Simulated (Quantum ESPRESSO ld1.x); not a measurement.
Results of a calculation; reference values are marked as such.
Problem. The aim is the plutonium ion Pu+ in [Rn] 5f6 7s1. What will ld1.x (Quantum ESPRESSO 7.5) do with this input?

```
 &input
    zed=94.0,
    iswitch=1,
    rel=1,
    lsd=1,
    dft='PZ',
    config='[Rn] 5f6 7s1',
    isic=1,
    latt=1,
    prefix='ld1',
    max_out_wfc=37,
    file_charge='ld1.rho',
 /
```

Solution. Refused. The program stops in ld1_readin with "isic and latter correction not allowed": the two corrections exclude each other.

Output (excerpt):

```
     Program LD1 v.7.5 starts

 %%%%%%%%%%%%%%%%%%%%%%%%%%%%%%%%%%%%%%%%%%%%%%%%%%%%%%%%%%%%%%%%%%%%%%%%%%%%%%
     Error in routine ld1_readin (1):
     isic and latter correction not allowed
 %%%%%%%%%%%%%%%%%%%%%%%%%%%%%%%%%%%%%%%%%%%%%%%%%%%%%%%%%%%%%%%%%%%%%%%%%%%%%%

     stopping ...
```

Run on one thread of a shared host, so times are rough (Intel(R) Xeon(R) Processor @ 2.60GHz): 0.52 s of CPU time, 0.54 s wall.
